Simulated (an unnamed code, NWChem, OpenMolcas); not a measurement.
**Computed against measured: atomisation enthalpy at 298 K**

10 molecules with two or more fluorines; the atomisation enthalpy at 298 K in kJ/mol, computed less measured. Shapes, held fixed at every level: PBE0-D4/def2-TZVP. Flexible molecules stand in one conformer, not always the lowest. Thermal terms are harmonic and unscaled (PBE0-D4/def2-TZVP); the spin-orbit lowering of the free atoms is taken from their spectra. Programs: unnamed code, NWChem 7.3.0, OpenMolcas 26.06. A level may come from different programs for different species; with the same settings they agree closely. Measured values: Active Thermochemical Tables, NIST-JANAF tables.

Levels: A = B3LYP/6-31G* (Cartesian functions); B = BHLYP-D4/def2-TZVPP; C = r2SCAN0-D4/def2-TZVPP.

```tsv
molecule	from tabulated heats	A	B	C
AlClF2 (SMILES [F][Al]([F])[Cl])	1609	-72	-98	-47
BHF2 (SMILES FBF)	1681	+15	-64	-31
S2F2 (Difluorodisulfane)	1049	-122	-158	-77
CBrClF2 (SMILES FC(F)(Cl)Br)	1551	-42	-148	-52
CClF3 (SMILES FC(F)(F)Cl)	1787	-13	-153	-56
CHClF2 (SMILES FC(F)Cl)	1698	-20	-116	-45
SF4 (SMILES FS(F)(F)F)	1358	-95	-188	-77
C2F3N (cyanotrifluoromethane)	2640	+1	-207	-112
C2H4F2 (1,2-difluoroethane)	2915	-14	-117	-57
Si(CH3)F3 (methyltrifluorosilane)	3292	-43	-92	-28
```

(1) Sum up the errors.

## Answers

(1) 
```csv
level,kind,mean error,mean absolute error,worst case
B3LYP/6-31G* (Cartesian functions),global hybrid,-40.5,43.7,S2F2
BHLYP-D4/def2-TZVPP,global hybrid,-134.1,134.1,C2F3N
r2SCAN0-D4/def2-TZVPP,global hybrid,-58.2,58.2,C2F3N
```

On this set B3LYP/6-31G* (Cartesian functions) has the smallest mean absolute error and BHLYP-D4/def2-TZVPP the largest. B3LYP/6-31G* (Cartesian functions) is too low in 8 of 10; BHLYP-D4/def2-TZVPP is too low in 10 of 10; r2SCAN0-D4/def2-TZVPP is too low in 10 of 10. The heats of AlClF2, SF4, C2F3N come from older tables and can be uncertain by 10 kJ/mol or more. Heats of the atoms come from ATcT where it has them, that of boron, 570 kJ/mol, from recent work. The levels differ in basis as well as in method. With so many references in doubt the order of the levels isn't settled. The tabulated values of BHF2, S2F2, Si(CH3)F3 are in doubt (older tables, estimates, or at odds with other calculations) and kept here. Over the 7 molecules whose values aren't doubted the mean absolute errors are A 36.7; B 146.7; C 63.7. A functional in a double-zeta set wins here by errors that cancel. Relativity is left out for Br. The set is small.

Cost: wall time, on various AMD EPYC, Arm Neoverse and Intel Xeon processors (where recorded): BHLYP-D4/def2-TZVPP single point in the unnamed code (10 runs, 4 to 8 atoms), 0.65 to 3.3 s each on 2 to 4 threads; r2SCAN0-D4/def2-TZVPP single point in the unnamed code (10 runs, 4 to 8 atoms), 1.4 to 5.5 s each on 2 to 4 threads; PBE0-D4/def2-TZVP vibrational analysis in the unnamed code (10 runs, 4 to 8 atoms), 10 to 83 s each on 2 to 4 threads. The times give a sense of scale, and aren't a controlled comparison. Some hosts were shared with other jobs. The unnamed code was a development build.
